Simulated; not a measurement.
The numbers below are computed, except where a source is named.
Pa III, 89 electrons, occupied as [Rn] 5f2 6d1. Level of theory: Dirac Kohn-Sham, BLYP, spin-unpolarised, spherical densities, finite nucleus; open shells are shared between the two j in proportion to 2j + 1; Fermi nuclear charge, rms radius 5.6995 fm (a radial shooting solver on a logarithmic mesh with Libxc functionals).

Unscreened Slater integrals over Kohn-Sham orbitals (cm^-1). Large and small components are both included.

F0(6d5/2,6d5/2): 68754
F2(6d5/2,6d5/2): 36681
F4(6d5/2,6d5/2): 24467
F0(6d5/2,6d3/2): 70031
F2(6d5/2,6d3/2): 37293
G2(6d5/2,6d3/2): 37225
G4(6d5/2,6d3/2): 24833
F0(6d5/2,5f7/2): 82738
F2(6d5/2,5f7/2): 30156
F4(6d5/2,5f7/2): 16910
G1(6d5/2,5f7/2): 21664
G3(6d5/2,5f7/2): 15372
G5(6d5/2,5f7/2): 11344
F0(6d5/2,5f5/2): 83175
F2(6d5/2,5f5/2): 29635
F4(6d5/2,5f5/2): 16440
G1(6d5/2,5f5/2): 20367
G3(6d5/2,5f5/2): 14629
G5(6d5/2,5f5/2): 10840
F0(6d3/2,6d3/2): 71403
F2(6d3/2,6d3/2): 38053
F0(6d3/2,5f7/2): 85359
F2(6d3/2,5f7/2): 32105
G3(6d3/2,5f7/2): 16949
G5(6d3/2,5f7/2): 12461
F0(6d3/2,5f5/2): 85840
F2(6d3/2,5f5/2): 31599
G1(6d3/2,5f5/2): 22831
G3(6d3/2,5f5/2): 16187
F0(5f7/2,5f7/2): 127960
F2(5f7/2,5f7/2): 61915
F4(5f7/2,5f7/2): 39729
F6(5f7/2,5f7/2): 28903
F0(5f7/2,5f5/2): 129750
F2(5f7/2,5f5/2): 62855
F4(5f7/2,5f5/2): 40360
G2(5f7/2,5f5/2): 62797
G4(5f7/2,5f5/2): 40331
G6(5f7/2,5f5/2): 29353
F0(5f5/2,5f5/2): 131610
F2(5f5/2,5f5/2): 63876
F4(5f5/2,5f5/2): 41055

The run behind this took 0.27 s (wall time) on one thread (processor not recorded).
